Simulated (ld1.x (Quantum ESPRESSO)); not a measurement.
Transferability test, ultrasoft potential for B (Z = 5)

* Element: boron (B)
* Generator: ld1.x (Quantum ESPRESSO) 7.5
* Type: ultrasoft
* Functional: BP86
* Relativity: non-relativistic
* Frozen core: [He]
* Valence charge: 3
* Reference configuration: 2s2 2p0 (charge +1)
* Partial waves: 2s (bound): rcut 1.20, rcutus 1.40 bohr; 2s channel at -1.1 Ry: rcut 1.20, rcutus 1.40 bohr; 2p (bound, empty): rcut 1.90, rcutus 2.15 bohr; 2p channel at 0.9 Ry: rcut 1.90, rcutus 2.15 bohr; 3d channel at 0.05 Ry: rcut 1.30, rcutus 1.80 bohr; 3d channel at 0.4 Ry: rcut 1.30, rcutus 1.80 bohr
* Local potential: all-electron potential smoothed inside 1.10 bohr (lloc = -1)
* Core correction: Bessel-smoothed model core inside 0.95 bohr
* Augmentation charge: PSQ, inside the norm-conserving radii

Energies are relative to the spin-unpolarised reference configuration 2s2 2p0; without spin polarisation the order of configurations can differ from experiment.

Its overlap operator is not positive definite in a basis up to 400 Ry (lowest eigenvalue d -609.89), so the file is unfit for use: the generalised eigenproblem breaks down once the basis is large enough, and its test numbers describe a broken file.

| valence configuration | charge | ΔE all-electron (eV) | error AE − PS (meV) |
| --- | --- | --- | --- |
| 2s2 2p1 | 0 | -8.288 | -9.7 |
| 2s1 2p0 | +2 | 25.499 | +8.7 |
| 2s2 2p0.5 | +0.5 | -5.360 | -4.5 |
| 2s2 2p1.3 | -0.3 | -9.053 | -10 |
| 2s0 2p3 | 0 | 3.444 | -26 |
| 2s1 2p1 | +1 | 6.177 | -1.2 |
| 2s1 2p2 | 0 | -2.430 | -19 |

Levels in the configuration 2s1 2p2:

```tsv
level	all-electron (eV)	pseudo (eV)
2s	-10.032	-10.038
2p	-4.165	-4.163
```

The ghost test of this file was not conclusive.

Timing: the run behind this took 1 s of wall time on one thread (processor not recorded).
